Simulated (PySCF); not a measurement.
A side-by-side comparison of computed properties.

First species: C7H12.
SMILES: `CC[C@@H]1CC12CC2`

Second species: C5H13N2PSi.
SMILES: `CC[C@H](C#N)CN[SiH2]P`

Levels: PBE0/pcSseg-1 for HOMO energy, LUMO energy and HOMO–LUMO gap. Geometries: GFN2-xTB. Each structure is a single optimised conformer of the isolated species, non-relativistic unless stated. Electronic properties by PySCF.

Dipoles, sizes and rotational constants follow the conformer. The torsions of the flexible species, by atom-mapped SMILES:
- `[CH3:1][CH2:2][C@@H:3]1[CH2:4][C:5]12[CH2:6][CH2:7]2`: C1–C2–C3–C4 159°

The conformers of `CC[C@H](C#N)CN[SiH2]P` aren't listed.

Values for the first species:

```
HOMO energy   : -7.58 eV
LUMO energy   : 1.56 eV
HOMO–LUMO gap : 9.14 eV
```

Question: Estimate the same properties for the second species, and the change in each.

Answer: 
```tsv
property	first	second	second less first
HOMO energy	-7.58 eV	-7.27 eV	+0.31 eV
LUMO energy	1.56 eV	0.03 eV	-1.53 eV
HOMO–LUMO gap	9.14 eV	7.30 eV	-1.84 eV
```

Cost: of two timed runs behind this (PBE0/pcSseg-1 NMR shielding; inputs of 19 to 22 atoms), the shorter took 39 s of wall time and the longer 69 s, on one thread of Arm Neoverse V1 (where recorded). Some hosts were shared with other jobs, which can slow a run.
